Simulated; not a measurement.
The numbers below are computed, except where a source is named.
Neutral meitnerium, 109 electrons, occupied as [Rn] 5f13.5 6d7.5 7s2 (fractional occupations, a model configuration).

Level of theory: Dirac Kohn-Sham, PBEsol, spin-unpolarised, spherical densities, finite nucleus; open shells fill j = l - 1/2 first; Fermi nuclear charge, rms radius 6.02 fm (estimated from 0.836 A^(1/3) + 0.57 fm) (a radial shooting solver on a logarithmic mesh with Libxc functionals).

Energy parts (eV):
| part | energy |
|---|---|
| total | -1195658.14 |
| kinetic | 1656323.56 |
| electron-nucleus | -3264641.51 |
| Hartree | 430476.60 |
| exchange-correlation | -17816.79 |

Orbitals (lengths in bohr, moments of r in powers of bohr):
| orbital | occ. | eigenvalue (eV) | <1/r> | small-component weight |
|---|---|---|---|---|
| 1s1/2 | 2 | -177730.8 | 173.5 | 1.92e-01 |
| 2s1/2 | 2 | -35629.45 | 46.04 | 4.70e-02 |
| 2p1/2 | 2 | -34678.72 | 46.51 | 4.76e-02 |
| 2p3/2 | 4 | -25387.76 | 27.82 | 3.67e-02 |
| 3s1/2 | 2 | -9467.846 | 16.25 | 1.65e-02 |
| 3p1/2 | 2 | -9004.289 | 16.27 | 1.66e-02 |
| 3p3/2 | 4 | -6772.596 | 11.29 | 1.33e-02 |
| 3d3/2 | 4 | -6042.148 | 11.20 | 1.32e-02 |
| 3d5/2 | 6 | -5647.450 | 10.41 | 1.25e-02 |
| 4s1/2 | 2 | -2657.477 | 6.932 | 6.37e-03 |
| 4p1/2 | 2 | -2432.548 | 6.852 | 6.30e-03 |
| 4p3/2 | 4 | -1803.883 | 5.156 | 5.04e-03 |
| 4d3/2 | 4 | -1451.878 | 4.989 | 4.81e-03 |
| 4d5/2 | 6 | -1347.361 | 4.710 | 4.55e-03 |
| 4f5/2 | 6 | -884.4628 | 4.492 | 4.20e-03 |
| 4f7/2 | 8 | -854.0716 | 4.388 | 4.09e-03 |
| 5s1/2 | 2 | -667.3191 | 3.194 | 2.37e-03 |
| 5p1/2 | 2 | -568.4142 | 3.090 | 2.26e-03 |
| 5p3/2 | 4 | -392.2625 | 2.432 | 1.76e-03 |
| 5d3/2 | 4 | -247.7346 | 2.225 | 1.52e-03 |
| 5d5/2 | 6 | -222.3613 | 2.110 | 1.42e-03 |
| 6s1/2 | 2 | -112.7207 | 1.394 | 6.67e-04 |
| 6p1/2 | 2 | -78.6555 | 1.279 | 5.75e-04 |
| 5f5/2 | 6 | -54.4812 | 1.710 | 9.79e-04 |
| 5f7/2 | 7.5 | -49.4981 | 1.665 | 9.38e-04 |
| 6p3/2 | 4 | -44.5870 | 0.9922 | 3.84e-04 |
| 7s1/2 | 2 | -8.1475 | 0.4775 | 8.77e-05 |
| 6d3/2 | 4 | -7.6323 | 0.7020 | 1.93e-04 |
| 6d5/2 | 3.5 | -5.3257 | 0.6404 | 1.61e-04 |

The highest occupied level is 6d5/2 at -5.326 eV. The electron density at the nucleus is 2.67e+07 e/bohr^3. Summed over all electrons, <r^2> = 81.81 bohr^2, which gives a Langevin (diamagnetic) susceptibility term of -64.8 x 10^-6 cm^3/mol.

The calculation behind this took 0.2 s (wall time) on one thread (processor not recorded).
